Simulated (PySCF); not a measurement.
**Two-component Hartree-Fock for Pa⁵⁴⁺ (protactinium, charge +54)**

Start: [Kr] 4d1; 4d5/2 filled at m_j = +5/2. Calculated with PySCF 2.14 in an even-tempered Gaussian basis (16 s from 8.6 bohr⁻², ratio 2.8; 14 p from 11 bohr⁻², ratio 2.8; 9 d from 11 bohr⁻², ratio 2.8; 3 f from 40 bohr⁻², ratio 3): generalised Hartree-Fock with the X2C-1e Hamiltonian and a Gaussian nucleus; one run each with spin-orbit coupling (SO) screened by Boettger's factors, then bare. This is a chosen level, not necessarily the ground level.

```csv
spinor shell,electrons,"ε, screened SO (eV)","ε, bare SO (eV)",weight of nominal j (bare SO),"rms radius, bare SO (bohr)"
1s1/2,2,-116195.4,-116191.4,1.000,0.0155
2s1/2,2,-24204.2,-24202.9,1.000,0.0629
2p1/2,2,-23419.9,-23499.4,1.000,0.0525
3s1/2,2,-8261.3,-8260.9,1.000,0.159
3p1/2,2,-7915.2,-7933.8,1.000,0.150
3p3/2,4,-7040.0,-7035.0,1.000,0.168
3d3/2,4,-6507.7,-6521.7,1.000,0.145
3d5/2,6,-6329.8,-6321.2,1.000,0.150
4s1/2,2,-3844.5,-3844.4,1.000,0.333
4p1/2,2,-3690.9,-3696.9,1.000,0.324
4p3/2,4,-3407.6,-3405.9,1.000,0.352
4d5/2,1,-3134.8,-3131.9,1.000,0.341
```

Problem. Where does 2p3/2 lie, and what is the 2p spin-orbit splitting (bare SO)?

Solution. At -19767.7 eV, 3731.7 eV above 2p1/2.

```json
{"quantity": "E (hartree)", "screened SO": "-25029.10592", "bare SO": "-25033.28726"}
{"quantity": "M_J", "screened SO": "5/2", "bare SO": "5/2"}
{"quantity": "⟨J²⟩", "screened SO": "8.751", "bare SO": "8.751"}
{"quantity": "⟨L²⟩", "screened SO": "6.207", "bare SO": "6.219"}
{"quantity": "⟨S²⟩", "screened SO": "0.957", "bare SO": "0.969"}
```

Each row is a mean over spinors that exchange with the open shell spreads, by up to 18.741 eV (4p3/2).

Breit and QED terms are absent; they matter most for the inner s and p1/2 levels.

Densities and radii are taken from the X2C orbitals without a picture-change correction, which distorts them close to the nucleus.
